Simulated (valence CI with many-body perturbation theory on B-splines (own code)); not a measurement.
**Forbidden lines of Ds²⁷⁺**

Level of theory: valence CI with perturbative core correlation (CI+MBPT): five valence electrons over a frozen Dirac-Fock core [Xe] 4f14 5d10, a basis of 7 s, 7 p, 7 d, 7 f, 4 g, 2 h functions for each j, with the one-electron correlation potential Σ1 (screened to all orders), the two-electron term Σ2, the three-electron term Σ3, Breit, model QED; selected single and double excitations, second order for the rest, scaled by the run's own slope (own B-spline code, finite nucleus).

The last digits are not significant, and no measured levels were compared; by estimate large intervals hold to a few tenths of a per cent, small ones and those within an open d or f shell to about a per cent. Core correlation moves these levels by up to 25000 cm⁻¹, and in measured spectra 5 to 20 % of such shifts remained as error; rates that hang on mixing are uncertain with them. Among the levels kept, up to 390 cm⁻¹ of a level comes from second order outside the variational space, and about a tenth of that is noise between levels of different J, which matters for small intervals. The start configuration was taken from a lighter ion of the sequence.

Lines 1 to 50 of 81 in falling wavelength, among levels below 101500 cm⁻¹, chosen from the decays that carry over 1 % of a level's rate. Wavelengths and rates use the calculated energies. Electric multipoles are in the length gauge, E1 and E2 with the static RPA response of the core. Weak lines are less certain than strong ones. Lines between different terms over intervals too small for the method are left out, as are lines whose strength nearly cancels. Where a level lies close to another of its J and parity, the split of strength between their lines is uncertain. The highest levels of a list are the least certain.

Levels are named by their leading jj configuration (3d3/2^4 stands for four electrons in 3d with j = 3/2), which in mixed levels can hold well under half, so a name can repeat and another be missing. Letters in brackets count levels of one name in rising energy.

```
λ vac (nm)                           Upper                          Lower  Type   A (s⁻¹)  Branch %
      2214              (5f5/2^4 6s) J=5/2             (5f5/2^4 6s) J=3/2    M1  2.71e+00      92.8
      1518   (5f5/2^3 5f7/2 6s) J=15/2 [a]  (5f5/2^3 5f7/2 6s) J=13/2 [a]    M1  1.06e+01     100.0
      1504       (5f5/2^3 5f7/2 6s) J=17/2  (5f5/2^3 5f7/2 6s) J=15/2 [a]    M1  7.43e+00     100.0
      1333          (5f5/2^4 5f7/2) J=15/2    (5f5/2^2 5f7/2 6s^2) J=13/2    M1  2.81e+00       1.6
     814.3   (5f5/2^3 5f7/2 6s) J=15/2 [b]  (5f5/2^3 5f7/2 6s) J=15/2 [a]    M1  1.83e+01      34.3
     768.2              (5f5/2^4 6s) J=9/2             (5f5/2^4 6s) J=7/2    M1  8.81e+01      99.4
     636.6   (5f5/2^3 5f7/2 6s) J=13/2 [a]  (5f5/2^3 5f7/2 6s) J=11/2 [a]    M1  1.85e+02     100.0
     606.9   (5f5/2^3 5f7/2 6s) J=13/2 [b]  (5f5/2^3 5f7/2 6s) J=13/2 [a]    M1  3.99e+01      10.2
     561.3   (5f5/2^3 5f7/2 6s) J=11/2 [c]   (5f5/2^3 5f7/2 6s) J=9/2 [b]    M1  6.07e+01       1.9
     535.1    (5f5/2^3 5f7/2 6s) J=9/2 [b]   (5f5/2^3 5f7/2 6s) J=9/2 [a]    M1  9.46e+01       2.9
     529.9   (5f5/2^3 5f7/2 6s) J=15/2 [b]  (5f5/2^3 5f7/2 6s) J=13/2 [a]    M1  3.46e+01      65.0
     502.5    (5f5/2^3 5f7/2 6s) J=9/2 [c]  (5f5/2^3 5f7/2 6s) J=11/2 [b]    M1  3.19e+01       1.3
     499.9           (5f5/2^4 5f7/2) J=9/2          (5f5/2^4 5f7/2) J=7/2    M1  2.63e+02       5.0
     467.3     (5f5/2^2 5f7/2 6s^2) J=13/2    (5f5/2^2 5f7/2 6s^2) J=11/2    M1  1.74e+02      65.7
     445.8   (5f5/2^3 5f7/2 6s) J=11/2 [b]   (5f5/2^3 5f7/2 6s) J=9/2 [a]    M1  5.72e+01       3.7
     439.0    (5f5/2^3 5f7/2 6s) J=9/2 [c]   (5f5/2^3 5f7/2 6s) J=7/2 [b]    M1  5.55e+01       2.3
     415.7    (5f5/2^3 5f7/2 6s) J=9/2 [d]   (5f5/2^3 5f7/2 6s) J=7/2 [b]    M1  3.62e+02      22.1
     409.6              (5f5/2^4 6s) J=3/2             (5f5/2^4 6s) J=7/2    E2  2.53e-02     100.0
     402.6            (5f5/2^3 6s^2) J=5/2                (5f5/2^5) J=5/2    M1  8.52e+00       1.1
     401.3    (5f5/2^3 5f7/2 6s) J=9/2 [d]   (5f5/2^3 5f7/2 6s) J=9/2 [b]    M1  1.86e+01       1.1
     395.7   (5f5/2^3 5f7/2 6s) J=11/2 [b]  (5f5/2^3 5f7/2 6s) J=11/2 [a]    M1  3.85e+01       2.5
     393.0    (5f5/2^3 5f7/2 6s) J=3/2 [b]       (5f5/2^3 5f7/2 6s) J=1/2    M1  6.96e+01       1.1
     345.6              (5f5/2^4 6s) J=5/2             (5f5/2^4 6s) J=7/2    M1  2.03e-01       6.9
     320.9      (5f5/2^2 5f7/2 6s^2) J=5/2           (5f5/2^3 6s^2) J=5/2    M1  1.53e+02       1.4
     313.6      (5f5/2^2 5f7/2 6s^2) J=3/2           (5f5/2^3 6s^2) J=5/2    M1  7.24e+01       2.4
     310.7   (5f5/2^3 5f7/2 6s) J=13/2 [b]  (5f5/2^3 5f7/2 6s) J=11/2 [a]    M1  3.20e+02      81.7
     297.6    (5f5/2^3 5f7/2 6s) J=9/2 [c]   (5f5/2^3 5f7/2 6s) J=7/2 [a]    M1  3.49e+01       1.4
     296.5        (5f5/2^3 5f7/2 6s) J=1/2             (5f5/2^4 6s) J=3/2    M1  1.14e+03      83.6
     287.1    (5f5/2^3 5f7/2 6s) J=3/2 [a]             (5f5/2^4 6s) J=5/2    M1  1.98e+02       4.9
     286.7    (5f5/2^3 5f7/2 6s) J=9/2 [d]   (5f5/2^3 5f7/2 6s) J=7/2 [a]    M1  5.04e+01       3.1
     273.9   (5f5/2^3 5f7/2 6s) J=11/2 [c]   (5f5/2^3 5f7/2 6s) J=9/2 [a]    M1  2.47e+02       7.8
     273.6   (5f5/2^3 5f7/2 6s) J=11/2 [a]             (5f5/2^4 6s) J=9/2    M1  2.60e+03      99.8
     264.7    (5f5/2^3 5f7/2 6s) J=5/2 [a]             (5f5/2^4 6s) J=5/2    M1  2.11e+02       9.5
     254.2    (5f5/2^3 5f7/2 6s) J=3/2 [a]             (5f5/2^4 6s) J=3/2    M1  8.41e+02      20.9
     254.1   (5f5/2^3 5f7/2 6s) J=11/2 [c]  (5f5/2^3 5f7/2 6s) J=11/2 [a]    M1  3.87e+01       1.2
     253.9    (5f5/2^3 5f7/2 6s) J=9/2 [a]             (5f5/2^4 6s) J=9/2    M1  2.08e+02       4.8
     236.4    (5f5/2^3 5f7/2 6s) J=5/2 [a]             (5f5/2^4 6s) J=3/2    M1  2.29e+02      10.3
     236.2    (5f5/2^3 5f7/2 6s) J=9/2 [c]   (5f5/2^3 5f7/2 6s) J=9/2 [a]    M1  6.96e+01       2.9
     234.6  (5f5/2^2 5f7/2 6s^2) J=7/2 [b]           (5f5/2^3 6s^2) J=5/2    M1  2.05e+03      16.8
     232.5           (5f5/2^4 5f7/2) J=5/2           (5f5/2^3 6s^2) J=3/2    M1  2.36e+02       3.8
     232.4    (5f5/2^3 5f7/2 6s) J=7/2 [b]             (5f5/2^4 6s) J=5/2    M1  2.79e+03      82.4
     230.6           (5f5/2^4 5f7/2) J=7/2                (5f5/2^5) J=5/2    M1  3.28e+03      47.2
     229.3    (5f5/2^3 5f7/2 6s) J=9/2 [d]   (5f5/2^3 5f7/2 6s) J=9/2 [a]    M1  5.95e+01       3.6
     221.4    (5f5/2^3 5f7/2 6s) J=5/2 [b]             (5f5/2^4 6s) J=5/2    M1  4.51e+02      24.6
     219.9           (5f5/2^4 5f7/2) J=3/2           (5f5/2^3 6s^2) J=3/2    M1  5.14e+02       6.8
     215.3    (5f5/2^3 5f7/2 6s) J=9/2 [d]  (5f5/2^3 5f7/2 6s) J=11/2 [a]    M1  1.78e+01       1.1
     208.8           (5f5/2^4 5f7/2) J=5/2                (5f5/2^5) J=5/2    M1  2.33e+03      37.8
     201.2    (5f5/2^3 5f7/2 6s) J=5/2 [b]             (5f5/2^4 6s) J=3/2    M1  1.11e+03      60.4
     198.6           (5f5/2^4 5f7/2) J=3/2                (5f5/2^5) J=5/2    M1  1.26e+03      16.8
     195.7      (5f5/2^2 5f7/2 6s^2) J=5/2           (5f5/2^3 6s^2) J=3/2    M1  2.00e+03      18.6
```

The run behind this took 23 min on one thread of Intel Xeon at 2.3 GHz. The host was shared with other jobs, which can slow a run.
